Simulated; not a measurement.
Reactions of `F[SiH2]B1CO[SiH2]1`.

Isolated molecules relaxed with PBE0-D4/def2-TZVP; ΔE leaves out vibrations. CBS: MP2 limit from def2 TZ/QZ plus the TZ coupled-cluster correction, frozen cores. This one scheme is used for every species. For Se outer-core shells are correlated without core-valence functions, which leaves a few kJ/mol of doubt a bond. Scalar relativity is left out up to krypton. One conformer a species, not always the lowest.

(1) Order these by ΔE at CCSD(T)/CBS, lowest first. (Estimate.)
A. `F[SiH2]B1CO[SiH2]1` + `CN[SiH2]O` → `CN([SiH2]O)[SiH2]F` + `B1CO[SiH2]1`
B. `F[SiH2]B1CO[SiH2]1` + `OC[SeH]` → `F[SiH2]OC[SeH]` + `B1CO[SiH2]1`
C. `F[SiH2]B1CO[SiH2]1` + `C=N` → `C=N[SiH2]F` + `B1CO[SiH2]1`
D. `F[SiH2]B1CO[SiH2]1` + `B[SiH2]O` → `B[SiH2]O[SiH2]F` + `B1CO[SiH2]1`
E. `F[SiH2]B1CO[SiH2]1` + `NC[SiH3]` → `F[SiH2]NC[SiH3]` + `B1CO[SiH2]1`

Largest T1 diagnostic: 0.013, for `F[SiH2]B1CO[SiH2]1`.

## Answers

(1) D (-144.6 kJ/mol), B (-122.8 kJ/mol), A (-92.7 kJ/mol), E (-80.6 kJ/mol), C (-63.1 kJ/mol).

Wall-clock times of runs on species here: PBE0-D4/def2-TZVP vibrational analysis (10 runs), 11 s to 3.5 min each. They ran on 2 to 4 threads of various Arm Neoverse and Intel Xeon processors (where recorded), plus one NVIDIA H100 GPU for one of the runs. Some shared hosts and GPUs; development build.
